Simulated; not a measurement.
Computed order of ionisation of radium. At each step one electron was removed from each of the four highest sub-shells of the ion before, moves of one valence electron (up to charge 6) and the configuration listed by NIST were tried, and the lowest configuration was kept. Code: a radial shooting solver on a logarithmic mesh with Libxc functionals. Model: scalar-relativistic Kohn-Sham, PBE, spin-polarised, spherical densities, finite nucleus; Fermi nuclear charge, rms radius of each element as measured or else 0.836 A^(1/3) + 0.57 fm. Open shells are filled with parallel spins first.

species,lowest configuration found,NIST configuration,margin to the next tried (eV),IE (eV),NIST IE (eV),kind
Ra,[Rn] 7s2,same,1.556,5.290,5.278,exp.
Ra+,[Rn] 7s1,same,1.637,10.292,10.147,exp.
Ra2+,[Rn],same,16.344,33.593,31,theory
Ra3+,[Hg] 6p5,same,19.382,43.741,41,theory
Ra4+,[Hg] 6p4,same,20.234,54.205,53,theory
Ra5+,[Hg] 6p3,same,21.126,68.195,64,theory
Ra6+,[Hg] 6p2,same,18.829,79.758,82,theory
Ra7+,[Hg] 6p1,same,20.483,91.492,97,theory
Ra8+,[Hg],same,22.375,127.88,124,theory
Ra9+,[Xe] 4f14 5d10 6s1,same,45.690,143.33,140,theory
Ra10+,[Xe] 4f14 5d10,same,47.219,208.47,205,theory
Ra11+,[Xe] 4f14 5d9,same,93.777,230.78,227,theory
Ra12+,[Xe] 4f14 5d8,same,95.075,253.51,250,theory
Ra13+,[Xe] 4f14 5d7,same,96.390,276.61,274,theory

Reference values: NIST Atomic Spectra Database (exp. = measured, semi-emp. = semi-empirical, theory = theoretical value adopted there). Open shells are spherical and high-spin; term and fine-structure splittings are not resolved. Spin-orbit splitting is averaged out at the scalar-relativistic level.

Beside tabulated values, note that scalar-relativistic runs lack spin-orbit coupling.

Run times: 15 timed runs behind this took 0.37 to 8.5 s of wall time each (median 0.43 s), on one thread (processor not recorded).
